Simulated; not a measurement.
Species: H2Ga, SMILES `[GaH2]` (charge 0, multiplicity 2), formula H$_{2}$Ga.

Problem. How many basis functions does frozen-core CCSD(T)/cc-pVTZ // B3LYP-D3(BJ)/def2-TZVP use, how many core orbitals are frozen, and how many electrons are correlated?

Solution. 71 basis functions and 9 frozen orbitals, which leaves 15 correlated electrons (filled d shells below the valence shell are correlated). Core time is of the order of seconds.
